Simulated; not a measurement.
Values are calculated unless marked as measured or tabulated.
Th2+, configuration [Hg] 5f1 6p4 6d1 6f2 (not the ground configuration). Level of theory: scalar-relativistic Kohn-Sham, r2SCAN, spin-polarised, spherical densities, finite nucleus; open shells are filled with parallel spins first (spin-orbit coupling, left out, can overturn this in heavy ions); meta-GGA in the generalised Kohn-Sham scheme; Fermi nuclear charge, rms radius 5.7848 fm (a radial shooting solver on a logarithmic mesh with Libxc functionals).

X-ray form factor f0, the Fourier transform of the density (f0(0) = 88):

sin(theta)/lambda (1/angstrom)  f0 (electrons)
0.05                                    86.217
0.1                                     82.699
0.15                                    79.000
0.2                                     75.082
0.25                                    71.058
0.3                                     67.172
0.4                                     60.213
0.5                                     54.264
0.6                                     49.096
0.8                                     40.700
1                                       34.372
1.25                                    28.240
1.5                                     23.383
2                                       17.035

The calculation behind this needed 0.39 s (wall time) on one thread (processor not recorded).
